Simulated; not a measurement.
Geometry (Å), basis aug-cc-pVDZ:
```xyz
4

Ge     0.00000     0.00000     0.00000
H     -0.88258    -1.24273    -0.02355
H     -0.63495     1.38589     0.00162
H      1.51753    -0.14316     0.02194
```

Output of a run of the program:

```
WARN dft: RAYON_NUM_THREADS=1 ignored (pool sized by the plan → 1); use --threads N
Functional definition: HF
integrals: 0.04 GiB planned
659 factors; integrals over basis functions are off by at most 7.9e-4 eV
mean field: 0.15 GiB planned
mean field evaluation 1: about -56511.2530 eV, gradient 7.9e0 eV
mean field evaluation 2: about -56511.2695 eV, gradient 7.9e0 eV
mean field evaluation 4: about -56511.5988 eV, gradient 1.6e-1 eV
mean field evaluation 8: about -56511.5993 eV, gradient 2.3e-4 eV
mean field -56511.59928207 eV, -2076.7629686785 hartree, gradient 1.0e-6 eV, S^2 0.000000; 0 other end points of the search recorded, 0 dependent functions left out
14 core orbitals not correlated
reference -56511.59928207 eV, -2076.7629686785 hartree; 3, 3 occupied and 46, 46 virtual orbitals, 659 factors
densities: 0.13 GiB planned
second order -2.26414306 eV of doubles, -0.00000000 eV of singles
coupled cluster: 0.10 GiB planned
cycle   1  -2.73787536 eV  change   -4.7e-1 eV  update   5.0e-2
cycle   2  -2.92180940 eV  change   -1.8e-1 eV  update   1.7e-2
cycle   3  -2.92457822 eV  change   -2.8e-3 eV  update   3.3e-3
cycle   4  -2.92469761 eV  change   -1.2e-4 eV  update   8.9e-4
cycle   5  -2.92466674 eV  change    3.1e-5 eV  update   2.9e-4
cycle   6  -2.92462943 eV  change    3.7e-5 eV  update   6.1e-5
cycle   7  -2.92464661 eV  change   -1.7e-5 eV  update   1.5e-5
cycle   8  -2.92464775 eV  change   -1.1e-6 eV  update   4.7e-6
perturbative correction -0.04402695 eV, -0.0016179606 hartree
the calculation of the forces begins
mean field evaluation 16: about -56511.5805 eV, gradient 2.3e-1 eV
Total energy: -56514.56795678 eV, -2076.8720654616 hartree
Atom 0 at    -0.000000     0.000000    -0.000000 Å, force    -0.000000    -0.000000    -0.000000 eV/Å
Atom 1 at    -0.882576    -1.242731    -0.023553 Å, force    -0.064106    -0.090266    -0.001711 eV/Å
Atom 2 at    -0.634954     1.385895     0.001617 Å, force    -0.046120     0.100666     0.000117 eV/Å
Atom 3 at     1.517530    -0.143164     0.021936 Å, force     0.110227    -0.010399     0.001593 eV/Å
Dipole moment:    -0.000000    -0.000000    -0.000000 e Å
```

Question: Write an input that produces this run.

Answer: This is not unique; one that fits is 
Input:
```yaml
crystal:
  periodic: [false, false, false]
  atoms:
    - {symbol: Ge, position_ang: [-0.00000000, 0.00000000, -0.00000000]}
    - {symbol: H, position_ang: [-0.88257558, -1.24273075, -0.02355332]}
    - {symbol: H, position_ang: [-0.63495431, 1.38589484, 0.00161732]}
    - {symbol: H, position_ang: [1.51752989, -0.14316410, 0.02193600]}
basis:
  gaussian:
    orbitals: aug-cc-pVDZ
total_charge: 1
magnetization: {spin_polarized: false}
correlation: {method: ccsd_t, electrons: outside_noble_gas}
output: {forces: true}
```
